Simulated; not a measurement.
Reactions of AlH8NSi2 (`[AlH2][NH][SiH2][SiH3]`).

Program: an electronic-structure code. Geometries: PBE0-D4/def2-TZVP. ΔE: electronic, gas phase. CCSD(T)/CBS is the MP2 limit (def2-TZVPP, def2-QZVPP) plus CCSD(T) − MP2 in def2-TZVPP, frozen cores. Functionals use def2-TZVPP. One conformer a species, not always the lowest.

| reaction | PBE-D4 (eV) |
| --- | --- |
| `[AlH2][NH][SiH2][SiH3]` + `OBN[SiH3]` → `OBN([SiH3])[SiH3]` + `[AlH2][NH][SiH3]` | -0.30 |
| `[AlH2][NH][SiH2][SiH3]` + `CCSC` → `CS[SiH2][SiH3]` + `CC[NH][AlH2]` | 0.15 |
| `[AlH2][NH][SiH2][SiH3]` + `C[SiH2]B(F)S` → `FB(S)[SiH2][SiH3]` + `C[SiH2][NH][AlH2]` | -0.17 |
| `[AlH2][NH][SiH2][SiH3]` + `[BH2][AlH][OH]` → `[BH2][AlH][O][SiH3]` + `[AlH2][NH][SiH3]` | -0.85 |

Task: Give the CCSD(T)/CBS values in the same order. (An estimate is asked.)

Result: The calculation gave: -0.54, 0.26, -0.17, -1.14 eV.

Largest T1 diagnostic: 0.015, for `FB(S)[SiH2][SiH3]`.

Wall-clock times of runs on species here: PBE0-D4/def2-TZVP vibrational analysis (8 runs), 46 s to 3.7 min each. They ran on 2 to 4 threads of various AMD EPYC, Arm Neoverse and Intel Xeon processors. Shared hosts; development build.
